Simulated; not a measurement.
The numbers below are computed, except where a source is named.
Species: Ac LI. Configuration: [Kr] 4d3.

Code: a radial shooting solver on a logarithmic mesh with Libxc functionals. Model: Dirac Kohn-Sham, PBE, spin-unpolarised, spherical densities, finite nucleus; open shells are shared between the two j in proportion to 2j + 1; Fermi nuclear charge, rms radius 5.6697 fm.

Energy parts (eV):
total: -652307.66
kinetic: 794292.86
electron-nucleus: -1567807.72
Hartree: 130618.33
exchange-correlation: -9411.13

Orbitals (lengths in bohr, moments of r in powers of bohr; r(90%) holds 90 % of the orbital's charge):
orbital  occ.  eigenvalue (eV)  r(90%)      <r>       <r^4>
1s1/2       2        -109327.3  0.0265  0.01434   2.337e-07
2s1/2       2        -22255.03  0.0938  0.05942  0.00003212
2p1/2       2        -21549.76  0.0814  0.04830  0.00001852
2p3/2       4        -18297.16  0.0944  0.05809  0.00003316
3s1/2       2        -7390.396   0.225   0.1530    0.001089
3p1/2       2        -7074.814   0.217   0.1438   0.0009228
3p3/2       4        -6311.301   0.240   0.1606    0.001385
3d3/2       4        -5812.116   0.214   0.1385   0.0008694
3d5/2       6        -5653.221   0.221   0.1435   0.0009770
4s1/2       2        -3409.586   0.439   0.3094     0.01622
4p1/2       2        -3269.207   0.437   0.3047     0.01578
4p3/2       4        -3021.012   0.471   0.3297     0.02135
4d3/2     1.2        -2803.257   0.462   0.3167     0.01929
4d5/2     1.8        -2751.740   0.471   0.3235     0.02087

The highest occupied level is 4d5/2 at -2751.7 eV. The electron density at the nucleus is 4.849e+06 e/bohr^3. Summed over all electrons, <r^2> = 1.760 bohr^2, which gives a Langevin (diamagnetic) susceptibility term of -1.39 x 10^-6 cm^3/mol.

The calculation behind this took 0.09 s of wall time on one thread (processor not recorded).
